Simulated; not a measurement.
Isolated molecules relaxed with PBE0-D4/def2-TZVP; ΔE leaves out vibrations. CCSD(T)/CBS adds triple-zeta CCSD(T) − MP2 to the extrapolated MP2 energy (def2 sets, frozen cores). Functionals use def2-TZVPP. HSE06 is defined as in plane-wave codes. For Se outer-core shells are correlated without core-valence functions, which leaves a few kJ/mol of doubt a bond. Scalar relativity is left out up to krypton. One conformer a species, not always the lowest.

`CB(F)[SeH]` + `CC(C)(O)F` → `C[Se]B(C)F` + `CC(O)F`  (formal exchange of groups at the Se–H bond)

CCSD(T)/CBS gives +27.0 kJ/mol.

Problem. Another level gave +28.4 kJ/mol. Which?
A. HSE06-D4/def2-TZVPP
B. BLYP/def2-TZVPP
C. LDA (SPW92)/def2-TZVPP
D. r2SCAN/def2-TZVPP

Solution. D. r2SCAN 28.4, BLYP 19.0, HSE06-D4 24.4, LDA (SPW92) 34.7 kJ/mol.

Problem. What do rigid-rotor, harmonic-oscillator terms from PBE0-D4/def2-TZVP frequencies (298.15 K, 1 bar) make of the CCSD(T)/CBS value? (Estimate.)

Solution. The program gave: ΔZPE = +6.1 kJ/mol, ΔH = +34.5 kJ/mol, ΔS = 18 J/(mol·K), ΔG = +29.1 kJ/mol. Modes under 50 cm⁻¹ make the entropy rough.

Largest T1 diagnostic among the species: 0.011.

Leaving LDA and LC-ωPBE aside and taking each functional with its dispersion term where it has one, the values, not all of them listed here, spread over 11.7 kJ/mol, from BLYP-D4 to B97M-V. LDA lies +13.0 kJ/mol from PBE without D4. From BLYP to BHLYP (50 % exact exchange), in def2-TZVPP and without D4, ΔE moves by +7.7 kJ/mol.

CCSD(T)/CBS has its own doubt, a few kJ/mol and more with outer-core shells, so smaller differences from it don't rank the levels.

Wall-clock times of runs on species here (8 to 12 atoms): BLYP-D4/def2-TZVPP single point (4 runs), 1.4 to 8 s each; PBE0-D4/def2-TZVPP single point (4 runs), 1.9 to 10 s each; PBE0-D4/def2-TZVP relaxation (4 runs), 17 to 64 s each; PBE0-D4/def2-TZVP vibrational analysis (4 runs), 75 s to 5.4 min each. They ran on 2 to 4 threads of Arm Neoverse V1 or Intel Xeon at 2.5 GHz (where recorded). Some hosts were shared, so the times are rough. The program was a development build.
